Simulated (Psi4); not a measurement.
MP2, SCS-MP2 and SOS-MP2 from spin components

System: C₃H₅ClF₂, singlet, at a GFN2-xTB geometry. Level: MP2/def2-SVPD (Psi4). Sums are taken with unrounded values, so a last digit can differ.

Here is a job for Psi4.
```
memory 2 GB

molecule mol {
0 1
F    -2.181313   -1.029731    0.120049
C    -1.107213   -0.224595    0.296138
F    -1.186868    0.237816    1.568625
C     0.182444   -1.007911    0.092842
C     1.403855   -0.110394    0.197793
Cl    1.445068    1.061584   -1.151392
H    -1.210774    0.634903   -0.382478
H     0.236262   -1.780263    0.863889
H     0.137136   -1.488475   -0.885402
H     2.320719   -0.694762    0.136223
H     1.389604    0.466295    1.122721
}

set {
  basis def2-svpd
  reference rhf
  freeze_core true
}

energy('mp2')
print_variables()
```

It gave an SCF energy of -774.532602 Eh, a same-spin correlation energy of -0.251301 Eh and an opposite-spin one of -0.715928 Eh.

**Question.** Work out the MP2, SCS-MP2 (6/5 and 1/3) and SOS-MP2 (1.3 and 0) correlation and total energies.

**Answer.** MP2: -0.715928 + (-0.251301) = -0.967229 Eh, total -775.499831 Eh, as the program printed. SCS-MP2: 1.2 × (-0.715928) + (-0.251301)/3 = -0.942881 Eh, total -775.475483 Eh. SOS-MP2: 1.3 × (-0.715928) = -0.930707 Eh, total -775.463309 Eh. Opposite spins carry 74 % of the MP2 correlation; same-spin pairs are already kept apart by exchange.
